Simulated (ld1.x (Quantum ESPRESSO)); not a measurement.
# Pseudopotential generation for Er (Z = 68): PAW, LDA (PZ), scalar-relativistic.

- Element: erbium (Er)
- Generator: ld1.x (Quantum ESPRESSO) 7.5
- Type: PAW
- Functional: LDA (PZ)
- Relativity: scalar-relativistic
- Frozen core: [Kr] 4d10
- Valence charge: 22
- Reference configuration: 4f12 5s2 5p6 5d0 6s2 6p0
- Partial waves: 5s (bound): rcut 2.40, rcutus 2.60 bohr; 6s (bound): rcut 2.40, rcutus 2.60 bohr; 5p (bound): rcut 2.00, rcutus 2.45 bohr; 6p (bound, empty): rcut 2.00, rcutus 2.45 bohr; 5d (bound, empty): rcut 2.10, rcutus 2.60 bohr; 5d channel at 0.2 Ry: rcut 2.10, rcutus 2.60 bohr; 4f (bound): rcut 0.90, rcutus 1.15 bohr; 4f channel at 1.25 Ry: rcut 0.90, rcutus 1.15 bohr
- Local potential: all-electron potential smoothed inside 2.55 bohr (lloc = -1)
- Core correction: Bessel-smoothed model core inside 0.90 bohr
- Augmentation charge: BESSEL, radius 0.95 bohr

Question: Is the overlap operator S = 1 + Σ q|β⟩⟨β| positive definite (Bessel basis up to 400 Ry)?

Answer: No: its lowest eigenvalue is -0.392, in the s channel, so the generalised eigenproblem breaks down once the basis is large enough.

Its largest configuration-test error is +55 meV (4f12 5s2 5p6 5d0 6s0 6p0). Test run stopped at test 5 of 9 (negative rho), 1 before it not solved. Not counted: 4f11 5s2 5p6 5d0 6s0 6p0 (solver errors, printed error -4699 eV).

The ghost test of this file was not conclusive. Its overlap operator is not positive definite in a basis up to 400 Ry (lowest eigenvalue s -0.39), so the file is unfit for use: the generalised eigenproblem breaks down once the basis is large enough, and its test numbers describe a broken file.

Time and hardware: the calculation behind this took 5 s of wall time on one thread (processor not recorded).
